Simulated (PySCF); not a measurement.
Species: MoSeBr4 (singlet state).
Z-matrix (Å and degrees, PBE0-D3(BJ)/def2-SVP geometry), rows numbered from 1:
```
Mo
Se  1  2.1940
Br  1  2.4474  2  104.23
Br  1  2.4456  2  104.49  3   -90.04
Br  1  2.4467  2  104.21  3   179.97
Br  1  2.4461  2  104.48  3    90.02
```

The closed-shell ground state was solved at several levels (PySCF, density fitting, gas phase). Atoms past krypton carry effective core potentials; spin–orbit coupling is left out.

```json
{"level": "PBE0/def2-SVPD", "basis functions": "239", "HOMO (eV)": "-7.80", "LUMO (eV)": "-5.21", "gap (eV)": "2.59", "dipole (D)": "1.97"}
{"level": "PBE0/pcSseg-1 (def2-TZVP on Mo)", "basis functions": "245", "HOMO (eV)": "-7.84", "LUMO (eV)": "-5.24", "gap (eV)": "2.60", "dipole (D)": "1.89"}
```

Problem. Estimate the row for B3LYP/pcSseg-1 (def2-TZVP on Mo), a basis of 245 functions; the other rows only guide the guess.

Solution. HOMO -7.53 eV, LUMO -5.29 eV, gap 2.24 eV, dipole 1.81 D.

Problem. How far do the dipole and the HOMO energy spread over the levels?

Solution. The dipole runs from 1.81 to 1.97 D (mean 1.89 D) and the HOMO from -7.84 to -7.53 eV.

Wall times with 6 atoms in the input: B3LYP/pcSseg-1 Mo:def2-TZVP NMR shielding, 80 s; PBE0/pcSseg-1 Mo:def2-TZVP NMR shielding, 1.8 min; TDDFT PBE0/def2-SVPD, 7.1 min. They ran on one thread of Arm Neoverse V1. This isn't a like-for-like benchmark. The hosts were shared with other jobs, which can slow a run.
